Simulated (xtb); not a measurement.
Si(H)(F)(Cl)(OMe) (CH4ClFOSi), SMILES Cl[SiH](OC)F. All values are semi-empirical tight-binding results from xtb (GFN2-xTB unless named), good for trends rather than for accurate numbers. Coordinates come from a GFN2-xTB optimisation. One conformer was computed; it need not be the lowest.

Optimised geometry:

Bonds (Å): Si1–F2 1.612, Si1–Cl3 1.978, Si1–O4 1.605, Si1–H6 1.446, O4–C5 1.403, C5–H7 1.091, C5–H8 1.091, C5–H9 1.090. Bond angles (°): F2–Si1–Cl3 109.7, F2–Si1–O4 108.8, F2–Si1–H6 103.5, Cl3–Si1–O4 104.2, Cl3–Si1–H6 115.0, O4–Si1–H6 115.6, Si1–O4–C5 131.4, O4–C5–H7 110.8, O4–C5–H8 110.2, O4–C5–H9 107.6, H7–C5–H8 109.1, H7–C5–H9 109.6, H8–C5–H9 109.5.
Charge 0, spin multiplicity 1.

The orbital gap is 7.21 eV and the dipole moment comes out as 3.17 D. The zero-point energy is 33.9 kcal/mol and the G − E(el) at 298.15 K (modified RRHO) comes out as 13.7 kcal/mol. The static polarisability (D4 model) is 65.3 bohr³, the solvation energy, GFN2-xTB/ALPB(water) comes out as -0.9 kcal/mol and the solvation energy, GFN2-xTB/ALPB(benzene) is -3.2 kcal/mol.

Computed atomic charges and the Wiberg bond orders between heavy atoms:
charges (e) Si1 0.61, F2 -0.26, Cl3 -0.18, O4 -0.33, C5 0.03, H6 -0.03, H7 0.05, H8 0.05, H9 0.07. Bond orders Si1–F2 1.07, Si1–Cl3 1.15, Si1–O4 1.21, O4–C5 0.98.
